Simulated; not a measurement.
U+, 91 electrons, occupied as [Rn] 5f3 7s2. Method: Dirac Kohn-Sham, PBE, spin-unpolarised, spherical densities, point nucleus; open shells are shared between the two j in proportion to 2j + 1; computed with a radial shooting solver on a logarithmic mesh with Libxc functionals. Some entries of the table are withheld. Estimate them.

orbital     occ.  eigenvalue (hartree)  r(max) (bohr)  <r^2> (bohr^2)
1s1/2          2             -4257.137       0.008110       0.0002613
2s1/2          2             -795.2356        0.04851        0.003852
2p1/2          2                   (1)        0.03464        0.002656
2p3/2          4                   (2)        0.04358        0.003822
3s1/2          2             -200.9249         0.1369         0.02492
3p1/2          2             -187.9607         0.1268         0.02240
3p3/2          4             -155.5299         0.1446         0.02853
3d3/2          4             -135.0970         0.1112         0.02141
3d5/2          6             -128.5218         0.1159         0.02304
4s1/2          2             -51.39209         0.3049          0.1157
4p1/2          2             -45.56038         0.3009          0.1155
4p3/2          4             -37.10620         0.3354          0.1430
4d3/2          4             -27.84709            (3)          0.1425
4d5/2          6             -26.29335            (4)          0.1513
4f5/2          6             -14.12840         0.2835          0.1453
4f7/2          8             -13.72369         0.2878          0.1496
5s1/2          2             -11.61798         0.6341          0.4984
5p1/2          2              -9.35935         0.6529             (5)
5p3/2          4              -7.36205         0.7247             (6)
5d3/2          4              -4.06604         0.7840             (7)
5d5/2          6              -3.77018         0.8076             (8)
6s1/2          2              -2.02158          1.351           2.419
6p1/2          2              -1.36891            (9)           3.037
6p3/2          4              -1.03918           (10)           3.958
5f5/2    1.28571              -0.40424          1.053           2.577
5f7/2    1.71429              -0.37310          1.074           2.750
7s1/2          2              -0.36421          3.304           15.25
6d3/2          0              -0.33365          2.261           9.145
6d5/2          0              -0.31064          2.364           10.03
7p1/2          0                  (11)          3.950           22.45
7p3/2          0                  (12)          4.461           28.29

Answer. 
(1) 2p1/2 eigenvalue (hartree): -766.6020
(2) 2p3/2 eigenvalue (hartree): -625.8578
(3) 4d3/2 r(max) (bohr): 0.3232
(4) 4d5/2 r(max) (bohr): 0.3331
(5) 5p1/2 <r^2> (bohr^2): 0.5425
(6) 5p3/2 <r^2> (bohr^2): 0.6726
(7) 5d3/2 <r^2> (bohr^2): 0.8565
(8) 5d5/2 <r^2> (bohr^2): 0.9130
(9) 6p1/2 r(max) (bohr): 1.475
(10) 6p3/2 r(max) (bohr): 1.667
(11) 7p1/2 eigenvalue (hartree): -0.23946
(12) 7p3/2 eigenvalue (hartree): -0.20197

Run time: the run behind this took 0.31 s of wall time on one thread (processor not recorded).
